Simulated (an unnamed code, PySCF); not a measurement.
System: C$_{3}$H$_{6}$O$_{2}$, net charge 0, singlet state. 
Structure (B3LYP-D3(BJ)/def2-TZVP (unnamed code) minimum search):
```xyz
11

C     -1.9343     0.0872     0.3554
C     -0.7544     0.3524    -0.5673
C      0.5650    -0.0805     0.0182
O      0.7311    -0.5879     1.0962
O      1.5915     0.1712    -0.8309
H     -1.8180     0.6163     1.3009
H     -2.0216    -0.9749     0.5833
H     -2.8622     0.4170    -0.1129
H     -0.8697    -0.1616    -1.5256
H     -0.6681     1.4140    -0.8150
H      2.4015    -0.1308    -0.3911
```
Charge 0, spin multiplicity 1.

Property: vertical ionisation energy (to the doublet state of charge +1; each state is the SCF solution reached for its spin), in eV. Valence correlation only, unless marked. Open shells are spin-unrestricted. Spin-orbit coupling is left out. Non-relativistic. 

```tsv
level	program	vertical ionisation energy (eV)
SVWN5/def2-TZVPD	unnamed code	10.55
PBE/def2-TZVPD	unnamed code	10.30
PBE0/def2-TZVPD	unnamed code	10.50
wB97M-V/def2-TZVPD	unnamed code	10.65
RI-MP2/aug-cc-pVTZ	unnamed code	11.19
SCS-MP2/aug-cc-pVDZ	unnamed code	10.93
```

For comparison, minus the highest occupied orbital energy (PySCF): 12.34 eV at HF/def2-TZVPD, 9.86 eV at M06-2X/def2-TZVPD, 6.43 eV at BLYP/def2-TZVPD.
